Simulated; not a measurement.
Cost and result up the ladder for Ru3(CO)12 D3h (Ru3C12O12) (27 atoms). Charge 0, multiplicity 1. Geometry: PBE-D4/def2-SVP.

```xyz
27

Ru   -1.168   -0.676    0.974
C    -1.023   -2.311   -0.063
O    -1.048   -3.344   -0.584
C    -0.931   -1.648    2.590
O    -0.812   -2.244    3.577
C    -3.053   -0.659    0.733
O    -4.205   -0.661    0.608
C    -1.252    0.994    1.961
O    -1.413    1.919    2.638
Ru   -0.440    0.815   -1.383
C    -2.188    1.112   -2.067
O    -3.244    1.305   -2.503
C     0.689    1.671   -2.650
O     1.356    2.199   -3.436
C    -0.313   -0.858   -2.359
O    -0.280   -1.772   -3.068
C    -0.544    2.446   -0.335
O    -0.647    3.490    0.154
Ru    1.607   -0.140    0.408
C     2.365   -1.012    1.918
O     2.850   -1.537    2.830
C     1.451    1.516    1.410
O     1.511    2.484    2.042
C     3.119    0.537   -0.525
O     4.055    0.940   -1.075
C     1.680   -1.788   -0.614
O     1.877   -2.779   -1.180
```

The program on 2 threads of AMD EPYC 7R13 on a shared host and a share (18 GiB) of an NVIDIA H100 80GB HBM3. Times are rough, and most runs start from the orbitals of an earlier one. PBE0-D4/def2-TZVP serves as the yardstick here, not as an exact answer. Differences are given only for rows in sets of like size (and for xTB, whose basis is part of the method), since another set adds its own error. Binding counts from free atoms at the same level (Ru quintet, C triplet, O triplet; other spins of the atoms weren't run), without zero-point energy or a counterpoise term.

In the def2 sets Ru takes a core potential; there is no spin–orbit coupling. Correlated methods freeze 24 core orbitals; core or outer-core shells of Ru are correlated, in sets that lack core-valence functions. The rows differ in basis, and correlated rows in double-zeta sets carry the largest basis error. Single mean-field runs in def2-SVP, def2-TZVP are fitted with def2-universal-jkfit.

Correlated methods converge slowly with the basis, most of all in double-zeta sets.

```json
{"level": "PBE0-D4/def2-SVP", "functions": "429", "wall time": "8.5 s", "binding energy per atom (eV)": "6.05", "difference from PBE0-D4/def2-TZVP (eV)": "–", "remarks": "–"}
{"level": "MP2/def2-SVP", "functions": "429", "wall time": "9.5 s", "binding energy per atom (eV)": "6.28", "difference from PBE0-D4/def2-TZVP (eV)": "–", "remarks": "test for broken spin undecided"}
{"level": "PBE-D4/def2-SVP", "functions": "429", "wall time": "11 s", "binding energy per atom (eV)": "6.52", "difference from PBE0-D4/def2-TZVP (eV)": "–", "remarks": "–"}
{"level": "LDA (SPW92)/def2-TZVP", "functions": "864", "wall time": "11 s", "binding energy per atom (eV)": "7.30", "difference from PBE0-D4/def2-TZVP (eV)": "1.34", "remarks": "–"}
{"level": "BLYP-D4/def2-TZVP", "functions": "864", "wall time": "11 s", "binding energy per atom (eV)": "6.15", "difference from PBE0-D4/def2-TZVP (eV)": "0.19", "remarks": "–"}
{"level": "HF/def2-TZVP", "functions": "864", "wall time": "11 s", "binding energy per atom (eV)": "3.41", "difference from PBE0-D4/def2-TZVP (eV)": "-2.56", "remarks": "–"}
{"level": "r2SCAN-D4/def2-TZVP", "functions": "864", "wall time": "14 s", "binding energy per atom (eV)": "6.06", "difference from PBE0-D4/def2-TZVP (eV)": "0.10", "remarks": "–"}
{"level": "RPA@PBE/def2-SVP", "functions": "429", "wall time": "14 s", "binding energy per atom (eV)": "5.45", "difference from PBE0-D4/def2-TZVP (eV)": "–", "remarks": "test for broken spin undecided"}
{"level": "PBE-D4/def2-TZVP (with forces)", "functions": "864", "wall time": "15 s", "binding energy per atom (eV)": "6.41", "difference from PBE0-D4/def2-TZVP (eV)": "0.44", "remarks": "–"}
{"level": "PBE0-D4/def2-TZVP (with forces)", "functions": "864", "wall time": "15 s", "binding energy per atom (eV)": "5.97", "difference from PBE0-D4/def2-TZVP (eV)": "0.00", "remarks": "–"}
```
